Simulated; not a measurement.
C₅H₁₁CoP₂⁺, that is CoCp(PH3)2 with one electron fewer. Total charge 1; doublet. Geometry PBE0-D4/def2-SVP, that of the neutral singlet; atoms count from 1.

```xyz
19

Co    0.0626    0.0984   -0.0707
C    -1.1050   -1.5611   -0.2753
C    -1.8720   -0.5620    0.3883
C    -1.1443   -0.2021    1.5521
C     0.0204   -1.0463    1.6566
C     0.0400   -1.8923    0.5319
H    -1.3765   -2.0502   -1.2115
H    -2.8182   -0.1403    0.0550
H    -1.4452    0.5482    2.2836
H     0.7497   -1.0269    2.4654
H     0.7858   -2.6522    0.3034
P     0.8714    1.9434    0.4924
H     1.4942    2.0998    1.7699
H     0.0764    3.1316    0.6088
H     1.9110    2.5632   -0.2648
P     0.7534    0.1765   -2.0425
H     1.7895    1.0761   -2.4381
H    -0.1076    0.4830   -3.1478
H     1.3145   -0.9869   -2.6566
```

(1) Estimate the Mulliken populations from the PBE0/def2-TZVP orbitals of the program.

(2) Where does the spin sit?

(3) And the Mayer bond orders between heavy atoms (over 0.3)?

## Answers

(1) 
```json
{"atom": "Co1", "charge (e)": "0.05", "spin (α − β)": "0.96", "d electrons": "7.80"}
{"atom": "C2", "charge (e)": "-0.04", "spin (α − β)": "-0.04", "d electrons": "–"}
{"atom": "C3", "charge (e)": "-0.16", "spin (α − β)": "0.09", "d electrons": "–"}
{"atom": "C4", "charge (e)": "-0.05", "spin (α − β)": "-0.03", "d electrons": "–"}
{"atom": "C5", "charge (e)": "-0.11", "spin (α − β)": "0.02", "d electrons": "–"}
{"atom": "C6", "charge (e)": "-0.12", "spin (α − β)": "0.04", "d electrons": "–"}
{"atom": "H7", "charge (e)": "0.17", "spin (α − β)": "0.00", "d electrons": "–"}
{"atom": "H8", "charge (e)": "0.17", "spin (α − β)": "0.00", "d electrons": "–"}
{"atom": "H9", "charge (e)": "0.17", "spin (α − β)": "0.00", "d electrons": "–"}
{"atom": "H10", "charge (e)": "0.17", "spin (α − β)": "0.00", "d electrons": "–"}
{"atom": "H11", "charge (e)": "0.17", "spin (α − β)": "0.00", "d electrons": "–"}
{"atom": "P12", "charge (e)": "-0.13", "spin (α − β)": "-0.04", "d electrons": "–"}
{"atom": "H13", "charge (e)": "0.15", "spin (α − β)": "0.01", "d electrons": "–"}
{"atom": "H14", "charge (e)": "0.16", "spin (α − β)": "0.02", "d electrons": "–"}
{"atom": "H15", "charge (e)": "0.13", "spin (α − β)": "0.00", "d electrons": "–"}
{"atom": "P16", "charge (e)": "-0.15", "spin (α − β)": "-0.04", "d electrons": "–"}
{"atom": "H17", "charge (e)": "0.13", "spin (α − β)": "0.00", "d electrons": "–"}
{"atom": "H18", "charge (e)": "0.16", "spin (α − β)": "0.02", "d electrons": "–"}
{"atom": "H19", "charge (e)": "0.15", "spin (α − β)": "0.01", "d electrons": "–"}
```
Mulliken values depend strongly on the basis.

(2) Summed by element: Co 0.96, C 0.08, H 0.04, P -0.09, of 1 unpaired in all. Largest on single atoms: Co1 0.96, C3 0.09, P16 -0.04.

(3) Co1–C2 0.40 (2.04 Å); Co1–C3 0.41 (2.10 Å); Co1–C4 0.40 (2.04 Å); Co1–C5 0.42 (2.07 Å); Co1–C6 0.41 (2.08 Å); Co1–P12 0.89 (2.09 Å); Co1–P16 0.89 (2.09 Å); C2–C3 1.21 (1.42 Å); C2–C6 1.10 (1.44 Å); C3–C4 1.23 (1.42 Å); C4–C5 1.08 (1.44 Å); C5–C6 1.32 (1.41 Å).
